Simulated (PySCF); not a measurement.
PySCF input file for Zn(H)(SiH3) (H₄SiZn), SMILES [SiH3][ZnH], PBE/def2-TZVPD. Geometry optimised at B3LYP-D3(BJ)/def2-TZVP.

```python
import numpy as np
from pyscf import gto, scf, dft, lo
from pyscf.data import radii
from pyscf.prop.polarizability import rks as pol

mol = gto.M(
    atom='''
    Zn   -0.00000000   -0.00000000   -0.84747698
    H     0.00000001    0.00000000   -2.40496688
    Si    0.00000000    0.00000000    1.53938232
    H     1.19559815    0.69027892    2.09264122
    H    -0.00000000   -1.38055784    2.09264121
    H    -1.19559816    0.69027891    2.09264121
    ''',
    basis='def2-TZVPD',
    charge=0,
    spin=0,
    symmetry=True,
    max_memory=1600,
    verbose=4,
)
mf = dft.RKS(mol, xc='pbe').density_fit(auxbasis='def2-universal-jkfit')
mf.grids.level = 3
mf.conv_tol = 1e-10
mf.max_cycle = 100
mf.kernel()
mf.analyze()

# [left out here: the lines that compute and print the populations, bond orders and multipoles]
```

Program output:

```
[...]
MO #14 (A' #11), energy= -3.06918514982384 occ= 2
MO #15 (A' #12), energy= -0.483588908277445 occ= 2
MO #16 (A' #13), energy= -0.4399030893176 occ= 2
MO #17 (A" #4), energy= -0.43379228972189 occ= 2
MO #18 (A' #14), energy= -0.433792189603576 occ= 2
MO #19 (A' #15), energy= -0.431298305960639 occ= 2
MO #20 (A" #5), energy= -0.431298306300627 occ= 2
MO #21 (A' #16), energy= -0.305763618457744 occ= 2
MO #22 (A' #17), energy= -0.304970678982352 occ= 2
MO #23 (A" #6), energy= -0.304970674901579 occ= 2
MO #24 (A' #18), energy= -0.231710711416236 occ= 2
MO #25 (A" #7), energy= -0.0684250412193554 occ= 0
MO #26 (A' #19), energy= -0.0684249518588906 occ= 0
MO #27 (A' #20), energy= -0.0261674072181624 occ= 0
MO #28 (A' #21), energy= 0.00967291668346097 occ= 0
MO #29 (A" #8), energy= 0.0179674058010573 occ= 0
MO #30 (A' #22), energy= 0.0179675456765938 occ= 0
MO #31 (A' #23), energy= 0.0234457470626971 occ= 0
MO #32 (A' #24), energy= 0.0345150668688881 occ= 0
MO #33 (A" #9), energy= 0.034515093756017 occ= 0
MO #34 (A' #25), energy= 0.0462038388133621 occ= 0
MO #35 (A' #26), energy= 0.0834939076204595 occ= 0
MO #36 (A" #10), energy= 0.0834944572846892 occ= 0
MO #37 (A' #27), energy= 0.0953169391134891 occ= 0
MO #38 (A" #11), energy= 0.0953182871190457 occ= 0
MO #39 (A' #28), energy= 0.105114282940756 occ= 0
MO #40 (A" #12), energy= 0.152541754934179 occ= 0
MO #41 (A' #29), energy= 0.152542457113706 occ= 0
MO #42 (A' #30), energy= 0.158896167029924 occ= 0
MO #43 (A' #31), energy= 0.183369182199455 occ= 0
MO #44 (A' #32), energy= 0.189586930540835 occ= 0
MO #45 (A" #13), energy= 0.206952809432712 occ= 0
MO #46 (A' #33), energy= 0.206952963150757 occ= 0
MO #47 (A" #14), energy= 0.220330234978297 occ= 0
MO #48 (A' #34), energy= 0.220330445877649 occ= 0
MO #49 (A' #35), energy= 0.225349743270952 occ= 0
MO #50 (A" #15), energy= 0.225350441481472 occ= 0
MO #51 (A" #16), energy= 0.228954169595469 occ= 0
MO #52 (A' #36), energy= 0.239185060235453 occ= 0
MO #53 (A" #17), energy= 0.254220663764373 occ= 0
MO #54 (A' #37), energy= 0.254220921147223 occ= 0
MO #55 (A' #38), energy= 0.300802242300929 occ= 0
MO #56 (A" #18), energy= 0.32675665143895 occ= 0
MO #57 (A' #39), energy= 0.326757226971417 occ= 0
MO #58 (A' #40), energy= 0.357316101814233 occ= 0
MO #59 (A' #41), energy= 0.38251501100302 occ= 0
MO #60 (A" #19), energy= 0.382518556283456 occ= 0
MO #61 (A' #42), energy= 0.387257769788304 occ= 0
MO #62 (A" #20), energy= 0.394272723650641 occ= 0
MO #63 (A' #43), energy= 0.394272825727347 occ= 0
MO #64 (A' #44), energy= 0.428299777000506 occ= 0
MO #65 (A" #21), energy= 0.457970214396613 occ= 0
MO #66 (A' #45), energy= 0.457970468500442 occ= 0
MO #67 (A' #46), energy= 0.492014673808716 occ= 0
MO #68 (A" #22), energy= 0.497167798848782 occ= 0
MO #69 (A' #47), energy= 0.497167881450137 occ= 0
MO #70 (A' #48), energy= 0.561751052513362 occ= 0
MO #71 (A" #23), energy= 0.616585135693027 occ= 0
MO #72 (A' #49), energy= 0.616585410098915 occ= 0
MO #73 (A' #50), energy= 0.666709632353024 occ= 0
MO #74 (A' #51), energy= 0.692426760260659 occ= 0
MO #75 (A" #24), energy= 0.950887063014402 occ= 0
MO #76 (A' #52), energy= 0.981546162551699 occ= 0
MO #77 (A" #25), energy= 0.981546515584961 occ= 0
MO #78 (A' #53), energy= 0.98296031335487 occ= 0
MO #79 (A" #26), energy= 1.07337707100641 occ= 0
MO #80 (A' #54), energy= 1.07337758745307 occ= 0
MO #81 (A' #55), energy= 1.11135211121117 occ= 0
MO #82 (A" #27), energy= 1.11135246764578 occ= 0
MO #83 (A' #56), energy= 1.13912223909438 occ= 0
MO #84 (A' #57), energy= 1.14474191845746 occ= 0
MO #85 (A" #28), energy= 1.14474207063325 occ= 0
MO #86 (A' #58), energy= 1.17486286788598 occ= 0
MO #87 (A" #29), energy= 1.17486376186613 occ= 0
MO #88 (A' #59), energy= 1.23297815311895 occ= 0
MO #89 (A' #60), energy= 1.31662988441147 occ= 0
MO #90 (A" #30), energy= 1.31662997978569 occ= 0
MO #91 (A' #61), energy= 1.38932658635545 occ= 0
MO #92 (A" #31), energy= 1.47567962858406 occ= 0
MO #93 (A' #62), energy= 1.47567976154861 occ= 0
MO #94 (A' #63), energy= 1.66433693299805 occ= 0
MO #95 (A" #32), energy= 1.66433698310119 occ= 0
MO #96 (A' #64), energy= 1.67531844005661 occ= 0
MO #97 (A" #33), energy= 1.84451033370916 occ= 0
MO #98 (A' #65), energy= 1.84451056614442 occ= 0
MO #99 (A' #66), energy= 1.86632843351315 occ= 0
MO #100 (A" #34), energy= 1.92971721100061 occ= 0
MO #101 (A' #67), energy= 1.92971777592531 occ= 0
MO #102 (A" #35), energy= 1.93799418701751 occ= 0
MO #103 (A' #68), energy= 2.16469120546583 occ= 0
MO #104 (A" #36), energy= 2.27940557112498 occ= 0
MO #105 (A' #69), energy= 2.27940561870713 occ= 0
MO #106 (A' #70), energy= 2.35654725426755 occ= 0
MO #107 (A' #71), energy= 2.38071400532307 occ= 0
MO #108 (A" #37), energy= 2.43548124616885 occ= 0
MO #109 (A' #72), energy= 2.43548183667891 occ= 0
MO #110 (A' #73), energy= 2.74165944532657 occ= 0
MO #111 (A" #38), energy= 2.8512335569526 occ= 0
MO #112 (A' #74), energy= 2.85123374429976 occ= 0
MO #113 (A' #75), energy= 2.8938638295558 occ= 0
MO #114 (A' #76), energy= 4.00616896579469 occ= 0
MO #115 (A" #39), energy= 4.64437600313374 occ= 0
MO #116 (A' #77), energy= 4.64437978304795 occ= 0
MO #117 (A' #78), energy= 4.76471766961184 occ= 0
MO #118 (A" #40), energy= 4.76471768169647 occ= 0
MO #119 (A' #79), energy= 5.06472318153656 occ= 0
MO #120 (A' #80), energy= 6.1464868865269 occ= 0
MO #121 (A" #41), energy= 6.14648701570448 occ= 0
MO #122 (A' #81), energy= 6.23018232268633 occ= 0
MO #123 (A" #42), energy= 6.35215138954891 occ= 0
MO #124 (A' #82), energy= 6.35217103211306 occ= 0
MO #125 (A' #83), energy= 6.35741744933293 occ= 0
MO #126 (A" #43), energy= 6.35743147321794 occ= 0
MO #127 (A' #84), energy= 6.36841405269508 occ= 0
MO #128 (A" #44), energy= 6.36841405288285 occ= 0
MO #129 (A' #85), energy= 6.44752170328772 occ= 0
MO #130 (A' #86), energy= 10.3871171994432 occ= 0
 ** Mulliken pop on meta-lowdin orthogonal AOs  **
 ** Mulliken pop  **
pop of  0 Zn 1s           1.99998
pop of  0 Zn 2s           1.99971
pop of  0 Zn 3s           1.99929
pop of  0 Zn 4s           1.13380
pop of  0 Zn 5s           0.01139
pop of  0 Zn 6s           0.00126
pop of  0 Zn 2px          1.99996
pop of  0 Zn 2py          1.99996
pop of  0 Zn 2pz          1.99996
pop of  0 Zn 3px          1.99996
pop of  0 Zn 3py          1.99996
pop of  0 Zn 3pz          1.99996
pop of  0 Zn 4px          0.00026
pop of  0 Zn 4py          0.00026
pop of  0 Zn 4pz          0.03580
pop of  0 Zn 5px          0.00068
pop of  0 Zn 5py          0.00068
pop of  0 Zn 5pz          0.01730
pop of  0 Zn 6px          0.00010
pop of  0 Zn 6py          0.00010
pop of  0 Zn 6pz          0.00011
pop of  0 Zn 7px          0.00000
pop of  0 Zn 7py          0.00000
pop of  0 Zn 7pz          0.00052
pop of  0 Zn 3dxy         1.99763
pop of  0 Zn 3dyz         1.99255
pop of  0 Zn 3dz^2        1.95366
pop of  0 Zn 3dxz         1.99255
pop of  0 Zn 3dx2-y2      1.99763
pop of  0 Zn 4dxy         0.00043
pop of  0 Zn 4dyz         0.00056
pop of  0 Zn 4dz^2        0.00130
pop of  0 Zn 4dxz         0.00056
pop of  0 Zn 4dx2-y2      0.00043
pop of  0 Zn 5dxy         0.00180
pop of  0 Zn 5dyz         0.00200
pop of  0 Zn 5dz^2        0.00162
pop of  0 Zn 5dxz         0.00200
pop of  0 Zn 5dx2-y2      0.00180
pop of  0 Zn 6dxy         0.00005
pop of  0 Zn 6dyz         0.00020
pop of  0 Zn 6dz^2        0.00084
pop of  0 Zn 6dxz         0.00020
pop of  0 Zn 6dx2-y2      0.00005
pop of  0 Zn 4f-3         0.00000
pop of  0 Zn 4f-2         0.00000
pop of  0 Zn 4f-1         0.00000
pop of  0 Zn 4f+0         0.00000
pop of  0 Zn 4f+1         0.00000
pop of  0 Zn 4f+2         0.00000
pop of  0 Zn 4f+3         0.00000
pop of  1 H 1s            1.39055
pop of  1 H 2s            0.01117
pop of  1 H 3s            0.00493
pop of  1 H 2px           0.00045
pop of  1 H 2py           0.00045
pop of  1 H 2pz           0.00497
pop of  1 H 3px           0.00010
pop of  1 H 3py           0.00010
pop of  1 H 3pz           0.00118
pop of  2 Si 1s           1.99998
pop of  2 Si 2s           1.99956
pop of  2 Si 3s           1.24734
pop of  2 Si 4s           0.00696
pop of  2 Si 5s           0.00259
pop of  2 Si 6s           0.00187
pop of  2 Si 2px          1.99978
pop of  2 Si 2py          1.99978
pop of  2 Si 2pz          1.99978
pop of  2 Si 3px          0.87746
pop of  2 Si 3py          0.87746
pop of  2 Si 3pz          1.19635
pop of  2 Si 4px          0.00439
pop of  2 Si 4py          0.00439
pop of  2 Si 4pz          0.00396
pop of  2 Si 5px          0.00054
pop of  2 Si 5py          0.00054
pop of  2 Si 5pz          0.00186
pop of  2 Si 6px          0.00007
pop of  2 Si 6py          0.00007
pop of  2 Si 6pz          0.00009
pop of  2 Si 3dxy         0.00453
pop of  2 Si 3dyz         0.00189
pop of  2 Si 3dz^2        0.01803
pop of  2 Si 3dxz         0.00189
pop of  2 Si 3dx2-y2      0.00453
pop of  2 Si 4dxy         0.00085
pop of  2 Si 4dyz         0.00138
pop of  2 Si 4dz^2        0.00045
pop of  2 Si 4dxz         0.00138
pop of  2 Si 4dx2-y2      0.00085
pop of  2 Si 5dxy         0.00027
pop of  2 Si 5dyz         0.00013
pop of  2 Si 5dz^2        0.00300
pop of  2 Si 5dxz         0.00013
pop of  2 Si 5dx2-y2      0.00027
pop of  2 Si 4f-3         0.00069
pop of  2 Si 4f-2         0.00008
pop of  2 Si 4f-1         0.00016
pop of  2 Si 4f+0         0.00225
pop of  2 Si 4f+1         0.00016
pop of  2 Si 4f+2         0.00008
pop of  2 Si 4f+3         0.00000
pop of  3 H 1s            1.04873
pop of  3 H 2s            0.00290
pop of  3 H 3s            0.00043
pop of  3 H 2px           0.00157
pop of  3 H 2py           0.00065
pop of  3 H 2pz           0.00053
pop of  3 H 3px           0.00068
pop of  3 H 3py           0.00060
pop of  3 H 3pz           0.00036
pop of  4 H 1s            1.04873
pop of  4 H 2s            0.00290
pop of  4 H 3s            0.00043
pop of  4 H 2px           0.00019
pop of  4 H 2py           0.00203
pop of  4 H 2pz           0.00053
pop of  4 H 3px           0.00057
pop of  4 H 3py           0.00072
pop of  4 H 3pz           0.00036
pop of  5 H 1s            1.04873
pop of  5 H 2s            0.00290
pop of  5 H 3s            0.00043
pop of  5 H 2px           0.00157
pop of  5 H 2py           0.00065
pop of  5 H 2pz           0.00053
pop of  5 H 3px           0.00068
pop of  5 H 3py           0.00060
pop of  5 H 3pz           0.00036
 [note: PySCF takes these on meta-Lowdin orbitals]
 ** Mulliken atomic charges  **
charge of    0Zn =      0.85110
charge of    1H =     -0.41392
charge of    2Si =     -0.26780
charge of    3H =     -0.05646
charge of    4H =     -0.05646
charge of    5H =     -0.05646
Dipole moment(X, Y, Z, Debye):  0.00000,  0.00000, -0.19383
Mulliken charges [-0.2634  0.1287  0.2586 -0.0413 -0.0413 -0.0413] spin [0. 0. 0. 0. 0. 0.]
lowdin charges [ 0.4418 -0.2232  0.2931 -0.1706 -0.1706 -0.1706] spin [0. 0. 0. 0. 0. 0.]
meta_lowdin charges [ 0.8511 -0.4139 -0.2678 -0.0565 -0.0565 -0.0565] spin [0. 0. 0. 0. 0. 0.]
IAO charges [ 0.9569 -0.471  -0.2366 -0.0831 -0.0831 -0.0831] spin [0. 0. 0. 0. 0. 0.]
bond order Zn1-H2: Mayer 0.808, Wiberg (Lowdin) 1.005
bond order Zn1-Si3: Mayer 0.774, Wiberg (Lowdin) 0.983
bond order H2-Si3: Mayer 0.097, Wiberg (Lowdin) 0.178
bond order Zn1-H4: Mayer 0.039, Wiberg (Lowdin) 0.131
bond order Si3-H4: Mayer 0.947, Wiberg (Lowdin) 1.031
bond order Zn1-H5: Mayer 0.039, Wiberg (Lowdin) 0.131
bond order Si3-H5: Mayer 0.947, Wiberg (Lowdin) 1.031
bond order H4-H5: Mayer 0.020, Wiberg (Lowdin) 0.146
bond order Zn1-H6: Mayer 0.039, Wiberg (Lowdin) 0.131
bond order Si3-H6: Mayer 0.947, Wiberg (Lowdin) 1.031
bond order H4-H6: Mayer 0.020, Wiberg (Lowdin) 0.146
bond order H5-H6: Mayer 0.020, Wiberg (Lowdin) 0.146
dipole / D [ 0.      0.     -0.1938] traceless quadrupole (Buckingham) / D A [[ 3.6934 -0.      0.    ]
 [-0.      3.6934  0.    ]
 [ 0.      0.     -7.3868]]
ESP charges [ 0.5172 -0.2826 -0.2612  0.0092  0.0081  0.0092]
Isotropic polarizability 64.1108271106
Polarizability anisotropy 33.7027625477
```

Self-consistency was reached.

Cost: very roughly 30 core-seconds.
